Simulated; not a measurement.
Al(OMe)3 (C3H9AlO3), relaxed as a singlet with RKS PBE0-D4/def2-SVP, starting from the GFN2-xTB geometry. Force threshold 0.02 eV/Å.

Start:

```tsv
atom	x (Å)	y (Å)	z (Å)
Al1	0.008	-0.006	-0.002
O2	0.955	-1.300	0.420
C3	1.304	-2.295	1.341
H4	0.635	-2.295	2.204
H5	2.327	-2.124	1.688
H6	1.251	-3.271	0.850
O7	0.223	0.742	-1.465
C8	0.879	0.861	-2.695
H9	1.664	0.111	-2.805
H10	1.327	1.856	-2.769
H11	0.153	0.734	-3.503
O12	-1.157	0.539	1.046
C13	-2.185	1.436	1.354
H14	-1.950	1.941	2.295
H15	-3.123	0.884	1.469
H16	-2.313	2.187	0.572
```

```csv
step,energy (eV),largest force component (eV/Å),SCF passes
1,-15976.4150,1.165,15
2,-15976.4747,0.585,20
3,-15976.5006,0.217,19
4,-15976.5078,0.158,20
5,-15976.5243,0.201,17
6,-15976.5335,0.012,20
7,-15976.5338,0.022,20
8,-15976.5339,0.001,12
```

Force components are those of the run's own axes.

End:

```tsv
atom	x (Å)	y (Å)	z (Å)
Al1	0.002	-0.002	0.000
O2	1.044	-1.299	0.269
C3	1.289	-2.231	1.269
H4	0.601	-2.132	2.129
H5	2.320	-2.130	1.655
H6	1.187	-3.259	0.877
O7	0.094	0.871	-1.439
C8	0.841	0.857	-2.609
H9	1.605	0.057	-2.624
H10	1.364	1.820	-2.750
H11	0.188	0.709	-3.488
O12	-1.133	0.423	1.172
C13	-2.131	1.375	1.340
H14	-1.947	1.976	2.248
H15	-3.116	0.891	1.464
H16	-2.208	2.074	0.487
```

By distances, no bond broke or formed. The bond that changes most is Al1–O7, from 1.66 to 1.69 Å (atoms count from 1).

The force fell under the threshold at step 6, but the optimiser went on. No frequencies were taken in this run, so the end may be a saddle point.

Run time 25 s (2 threads of AMD EPYC 7R13 on a shared host).
